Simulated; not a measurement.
The numbers below are computed, except where a source is named.
Correlation energies from several functionals, in hartree. Species: Ga+ [Ar] 3d10 4s2; Tl+ [Hg]; Fr41+ [Kr] 4d10. Code: a radial shooting solver on a logarithmic mesh with Libxc functionals. Model: non-relativistic Kohn-Sham, PBE, spin-polarised, spherical densities, point nucleus. Every spin shell is full or empty, so the densities are truly spherical. Functionals are evaluated on that one density, not self-consistently.

functional,Ga+,Tl+,Fr41+
PW92,-2.7139,-8.3944,-5.6814
VWN5,-2.7267,-8.4284,-5.7013
PZ,-2.7101,-8.4015,-5.6976
Wigner,-1.5957,-4.3375,-2.5546
PBEsol,-1.6411,-5.5322,-3.3012
LYP,-1.4571,-4.3726,-2.6216
PW91,-1.5554,-5.3031,-3.2327
AM05,-2.5003,-7.9121,-5.3300
OP (B88),-1.4037,-4.2870,-2.6265
r2SCAN,-1.4596,-4.9950,-2.8992
B95,-1.7215,-6.1368,-4.0127
Tao-Mo,-1.3664,-4.8349,-2.8339

Timing: 3 timed runs behind this took 0.27 to 0.43 s of wall time each, on one thread (processor not recorded).
